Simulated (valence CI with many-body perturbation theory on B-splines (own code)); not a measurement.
Questions on Fm LX

Method: configuration interaction combined with many-body perturbation theory (CI+MBPT): five valence electrons over a frozen Dirac-Fock core [Kr], a basis of 7 s, 7 p, 8 d, 6 f, 4 g, 1 h functions for each j, with the one-electron correlation potential Σ1, the two-electron term Σ2, the three-electron term Σ3, Breit, model QED; selected CI, second order for the rest, scaled by the run's own slope (own B-spline code, finite nucleus).

The last digits are not significant, and no measured levels were compared; by estimate large intervals hold to a few tenths of a per cent, small ones and those within an open d or f shell to about a per cent. Among the levels kept, up to 340 cm⁻¹ of a level comes from second order outside the variational space, and about a tenth of that is noise between levels of different J, which matters for small intervals. The list stops below the first excitations out of the core. Only levels of the ground parity were solved; by the run's estimate the other parity begins above the list, which can be wrong where configurations are misplaced.

Levels are named by their leading jj configuration (3d3/2^4 stands for four electrons in 3d with j = 3/2), which in mixed levels can hold well under half, so a name can repeat and another be missing.

Rates and lifetimes use the calculated energies. Strong lines usually hold to 10 to 20 %, long lifetimes can be off by a factor of two.

Task: What is the ground level?

Result: (4d3/2^4 4d5/2) J=5/2, composition 28 % 4d5 2D + 22 % 4d5 4P + 20 % 4d5 2F, g = 1.226.

Task: What is the ionisation energy?

Result: 3811.5 eV; NIST lists 3810 ± 7 eV (theoretical).

Task: How well does LS coupling describe the low levels?

Result: Among the lowest 20 levels the leading LS term, summed over configurations, holds 50 % on average. For single configurations the figures are 49 % in LS and 99 % in jj coupling. Terms mix most in the J = 5/2 level at 0.00 eV, where the leading one holds 28 %.

The run behind this took 1.7 min (wall time) on one thread of Intel Xeon Platinum 8488C (Sapphire Rapids). The host was shared, so the time is rough.
